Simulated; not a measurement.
The structure below was handed to an optimiser as a first guess. [H11Si5]+ (intended: bonds 11 H–Si, 4 Si–Si), torsions set: Si3-Si2-Si4-H11 = -60 deg, Si3-Si2-Si5-H14 = 180 deg.

```xyz
16

Si    -1.1252    -0.0222     2.0120
Si     0.0297    -0.0175    -0.0174
Si    -0.0335     2.2884    -0.6965
Si    -1.2333    -1.4287    -1.5069
Si     2.2238    -0.8429     0.5249
H     -0.8050     0.6543     3.2787
H     -2.3765    -0.6859     2.4062
H      0.6087     3.1272     0.3106
H      0.6551     2.3942    -1.9780
H     -1.4385     2.6711    -0.8296
H     -2.6148    -0.9610    -1.4915
H     -0.6781    -1.3528    -2.8543
H     -1.1590    -2.8053    -1.0224
H      2.1217    -2.2478     0.9192
H      3.0528    -0.7246    -0.6702
H      2.7717    -0.0462     1.6155
```
Charge +1, spin multiplicity 1.

**Question.** Describe the outcome of relaxing it with B3LYP (VWN5)/def2-TZVP, restricted.

**Answer.** After 35 energy evaluations the energy has fallen by 16.3 kcal/mol and it rearranges. Against the intended bonding: No longer counted as bonds: Si2–Si3 (2.40 → 2.72 Å). Newly counted as bonds: Si1–Si3 (3.72 → 2.32 Å), Si2–H9 (3.17 → 1.69 Å). The end point (Cs): minimum.

Final geometry:
```xyz
16

Si    -1.1176     0.5462     1.7931
Si     0.0776    -0.4253     0.0145
Si    -0.5897     2.2033     0.2534
Si    -1.1893    -1.5146    -1.6773
Si     2.4051    -0.7839     0.3431
H     -0.3960     0.6496     3.0718
H     -2.5498     0.2138     1.8636
H      0.5687     3.0908     0.4592
H      0.1831     1.0962    -0.7239
H     -1.5759     2.6560    -0.7437
H     -2.4768    -0.7988    -1.7870
H     -0.4099    -1.4633    -2.9293
H     -1.3627    -2.8929    -1.1750
H      2.4839    -2.1115     0.9862
H      3.0582    -0.7570    -0.9798
H      2.8907     0.2917     1.2315
```

Bonds are judged by distance (1.2 times the sum of covalent radii, 1.32 for bridging hydrogen, 1.5 where pieces are held stiffly; atoms across a flat four-ring of two O, N, S or halogen bridges, and doubly bridged s-block atoms, are not joined).
